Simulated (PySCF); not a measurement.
## Simulated absorption spectrum

Species: C6H5PS.
SMILES: `C(#C)c1pc(C)cs1`

The calculation used TDDFT CAM-B3LYP/def2-SVPD, vertical, gas phase, core orbitals frozen in the response (PySCF 2.14.0, density-fitted response routines). Isolated species at its GFN2-xTB geometry, gas phase.

Computed states:

| state | E (eV) | f |
| --- | --- | --- |
| S1 | 4.21 | 0.204 |
| S2 | 4.61 | 0.089 |
| S3 | 4.75 | 0.0024 |
| S4 | 5.14 | 0.0045 |
| S5 | 5.36 | 0.0008 |
| S6 | 5.71 | 0.0000 |
| S7 | 5.91 | 0.0001 |
| S8 | 6.09 | 0.103 |

Broadening: Gaussians 0.5 eV wide at half height, area fixed by f = 4.319×10⁻⁹ ∫ε dν̃. The width is an assumption, not a result. The curve ends short of the highest state used, and states not computed would add to its high-energy end.

Question: Give the broadened spectrum and its maxima.

Answer: 
| E (eV) | ε (L mol⁻¹ cm⁻¹) |
| --- | --- |
| 3.46 | 23 |
| 3.49 | 37 |
| 3.53 | 69 |
| 3.57 | 124 |
| 3.60 | 188 |
| 3.64 | 316 |
| 3.68 | 513 |
| 3.71 | 721 |
| 3.75 | 1099 |
| 3.79 | 1619 |
| 3.83 | 2302 |
| 3.86 | 2929 |
| 3.90 | 3915 |
| 3.94 | 5055 |
| 3.97 | 5985 |
| 4.01 | 7273 |
| 4.05 | 8544 |
| 4.08 | 9432 |
| 4.12 | 10459 |
| 4.16 | 11237 |
| 4.20 | 11717 |
| 4.23 | 11871 |
| 4.27 | 11812 |
| 4.31 | 11492 |
| 4.34 | 11120 |
| 4.38 | 10506 |
| 4.42 | 9822 |
| 4.46 | 9124 |
| 4.49 | 8613 |
| 4.53 | 7960 |
| 4.57 | 7336 |
| 4.60 | 6878 |
| 4.64 | 6268 |
| 4.68 | 5644 |
| 4.71 | 5164 |
| 4.75 | 4511 |
| 4.79 | 3858 |
| 4.83 | 3225 |
| 4.86 | 2777 |
| 4.90 | 2231 |
| 4.94 | 1760 |
| 4.97 | 1459 |
| 5.01 | 1129 |
| 5.05 | 874 |
| 5.08 | 725 |
| 5.12 | 575 |
| 5.16 | 466 |
| 5.20 | 386 |
| 5.23 | 340 |
| 5.27 | 290 |
| 5.31 | 250 |
| 5.34 | 225 |
| 5.38 | 200 |
| 5.42 | 185 |
| 5.45 | 184 |
| 5.49 | 201 |

Maxima: 292 nm (4.24 eV), ε about 12000, made up of S1 (91%) (ε in L mol⁻¹ cm⁻¹; maxima over ε = 5, shares over 10%). At its high-energy end, 5.49 eV, the curve is still rising (ε about 200, from S4, S5 and S8).

Question: Coming from long wavelengths, where does ε first pass 100 L mol⁻¹ cm⁻¹?

Answer: At about 349 nm (3.55 eV), 0.65 eV below S1.

Question: What would ε be at 4.24 eV, the highest of these maxima, with half the width (0.25 eV)?

Answer: About 20900 L mol⁻¹ cm⁻¹ against 11900, a factor of about 1.8; a lone state at its own centre would give exactly 2.

Question: On this curve, what absorbance would a 10⁻³ mol/L sample give at 266 nm over a 1 cm path?

Answer: 266 nm is 4.661 eV, where ε is about 5900 L mol⁻¹ cm⁻¹, so A = ε c l ≈ 5.9 (Beer–Lambert, with the gas-phase spectrum and the assumed width).

Cost: the TDDFT CAM-B3LYP/def2-SVPD run behind this (13 atoms in its input) took 1.8 min (wall time) on one thread (processor not recorded).
